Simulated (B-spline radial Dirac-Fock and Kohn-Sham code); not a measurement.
# Radiative decay of the M5 hole in Md³⁺

System: Md³⁺ in the configuration [Rn] 5f12.

Input of the calculation (task.json; shells as n, l, electrons):

```json
{"items": [{
  "Z": 101,
  "q": 3,
  "cfg": [[1, 0, 2], [2, 0, 2], [2, 1, 6], [3, 0, 2], [3, 1, 6], [3, 2, 10], [4, 0, 2], [4, 1, 6], [4, 2, 10], [4, 3, 14], [5, 0, 2], [5, 1, 6], [5, 2, 10], [5, 3, 12], [6, 0, 2], [6, 1, 6]],
  "A": 258,
  "rrms": 5.8921,
  "do": ["binding", "quiet", "decay"],
  "holes": ["K", "L1", "L2", "L3", "M1", "M2", "M3", "M4", "M5", "N1", "N2", "N3", "N4", "N5", "N6", "N7"]
}]}
```

Command: `python xray_run.py task.json out`

These are calculated numbers from a radial finite-basis atomic code; the model is a relativistic independent-particle model: LDA orbitals of the hole state, radiative multipoles to third order, Auger rates from the Coulomb interaction with a continuum orbital, Dirac-Fock energies.

```
 line  multipole  energy (eV)  rate (s⁻¹)  share (%)
M5-N3         E1       3190.3    1.17e+13       2.47
M5-N6         E1            –    2.02e+13       4.27
M5-N7         E1            –    3.96e+14       83.8
M5-O3         E1       4331.8    2.91e+12      0.615
M5-P3         E1       4601.6    4.62e+11     0.0977
M5-O6         E1       4614.9    2.02e+12      0.426
M5-O7         E1       4617.3    3.91e+13       8.28
```

The listed lines hold 100.0 % of the radiative rate. A dash stands for an energy that rests on an unreliable hole state. The radiative width is 0.311 eV in the length form and 0.312 eV in the velocity form; the two differ because the transition energies are not eigenvalue differences of the potential that gave the orbitals.
